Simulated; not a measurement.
An input meant for (NaMe)2 ring (C2H6Na2) (charge 0, triplet).

```yaml
crystal:
  periodic: [false, false, false]
  atoms:
    - {symbol: Na, position_ang: [-0.802186, 0.020946, -0.050172]}
    - {symbol: C, position_ang: [-0.076481, 0.046053, 1.449187]}
    - {symbol: Na, position_ang: [0.805451, -0.036467, 0.050967]}
    - {symbol: C, position_ang: [0.077562, -0.034823, -1.449292]}
    - {symbol: H, position_ang: [-0.130065, 0.653052, 1.501103]}
    - {symbol: H, position_ang: [-0.583654, -0.282566, 1.516320]}
    - {symbol: H, position_ang: [0.521488, -0.227419, 1.578971]}
    - {symbol: H, position_ang: [0.597619, -0.346605, -1.503131]}
    - {symbol: H, position_ang: [-0.507508, -0.406446, -1.813618]}
    - {symbol: H, position_ang: [0.081351, 0.656587, -1.539326]}
basis:
  gaussian: {orbitals: aug-cc-pVDZ}
magnetization: {spin_polarized: true, initial_magnetization: 2}
hamiltonian: {xc: {name: RPBE}, dispersion: d3bj}
```

```sh
$ dft run in.yaml --threads 4 --pin off --events-out ev --progress --plain --max-ram 3916MiB
```

Output, abridged:

```
Functional definition: RPBE
1478 factors; their error is unknown
mean field evaluation 1: about -10895.2926 eV, gradient 8.9e1 eV
mean field evaluation 2: about -10774.4719 eV, gradient 1.5e2 eV
mean field evaluation 4: about -10909.5852 eV, gradient 4.8e1 eV
mean field evaluation 8: about -10931.9910 eV, gradient 4.4e-1 eV
mean field evaluation 16: about -10931.8845 eV, gradient 1.8e-2 eV
mean field evaluation 32: about -10929.9108 eV, gradient 2.8e0 eV
mean field -10931.88451953 eV, -401.7393461953 hartree, gradient 9.3e-6 eV, S^2 2.004699; 4 other end points of the search recorded, 0 dependent functions left out
reference -10931.88459539 eV, -401.7393489831 hartree; 21, 19 occupied and 133, 135 virtual orbitals, 1478 factors
Total energy: -10933.86628168 eV, -401.8121746110 hartree
```

Question: What is wrong with this run?

Answer: The geometry is squeezed to about two thirds of its size. The calculation finished and met its thresholds. The result belongs to that input, not to the species as meant.

Time and hardware: the run behind this (10 atoms in its input) took 14 s of wall time on 4 threads of Intel Xeon at 2.5 GHz. The host was shared with other jobs. The program was a development build.
